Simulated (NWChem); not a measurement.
Molecule: CH6BF2N; SMILES of its parts FB(C)F.N

```xyz
11

B      0.1670    -0.1078     0.0000
F      0.8696     0.2146     1.1491
F      0.8696     0.2146    -1.1491
C     -0.5299    -1.5457     0.0000
H      0.2529    -2.3214     0.0000
H     -1.1523    -1.7250    -0.8928
H     -1.1523    -1.7250     0.8928
N     -1.0456     1.0688     0.0000
H     -1.6339     0.9952    -0.8300
H     -0.5973     1.9869     0.0000
H     -1.6339     0.9952     0.8300
```
Atoms are numbered in this order, from 1.

Level: PBE0/def2-SVP (NWChem), optimised geometry, unscaled harmonic frequencies. 

### Question
List the harmonic frequencies with IR intensities, and the thermochemistry.

### Answer
```tsv
frequency (cm⁻¹)	IR intensity (km/mol)
131	0.0
184	0.5
257	14.0
268	5.7
334	4.1
405	3.6
443	3.8
559	47.4
715	6.7
776	1.4
817	33.0
841	3.3
940	186.4
1186	168.1
1240	272.9
1267	201.4
1343	154.8
1441	0.1
1451	0.2
1612	17.4
1614	29.0
3045	7.2
3132	30.4
3146	14.8
3492	16.4
3622	52.4
3637	53.0
```

* **zero-point energy**: 54.1 kcal/mol
* **thermal correction to the enthalpy at 298.15 K (with zero-point energy)**: 58.9 kcal/mol
* **heat capacity Cv**: 22.9 cal/(mol K)
* **entropy at 298.15 K and 1 atm (symmetry number 1)**: 78.0 cal/(mol K)
* **dipole moment**: 5.74 D

Rigid rotor and harmonic oscillator.
